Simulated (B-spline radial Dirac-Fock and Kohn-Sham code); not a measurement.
Cross section and asymmetry of the 6s subshell of Ac⁺

System: the Ac⁺ ion, configuration [Rn] 5f2 (not the ground configuration). The computed 6s threshold is 48.55 eV; without correlation, outer thresholds are uncertain by 1 to 2 eV. With an open shell the threshold is an average over the terms of the final ion.

These are calculated numbers from an atomic code on a B-spline grid; the model is independent-particle photoionisation in a Dirac-Hartree-Slater potential with a Latter tail, all multipoles, thresholds from Dirac-Fock ΔSCF. Interchannel coupling and autoionising resonances are not included, so magnitudes near threshold are approximate.

```tsv
kinetic energy (eV)	σ (Mb)	β
1.5	0.245	-0.24
2.3	0.231	-0.30
3.7	0.211	-0.39
5.7	0.185	-0.51
9.0	0.154	-0.67
14.0	0.122	-0.83
21.9	0.0908	-0.89
34.2	0.0688	-0.67
53.5	0.0542	-0.14
83.7	0.0425	0.41
130.9	0.0318	0.86
204.6	0.0221	1.18
319.9	0.0139	1.40
```

The cross section shows no minimum in this range. It is largest at the lowest energy, 0.245 Mb. β ranges from -0.89 (at 17.5 eV) to 1.48.
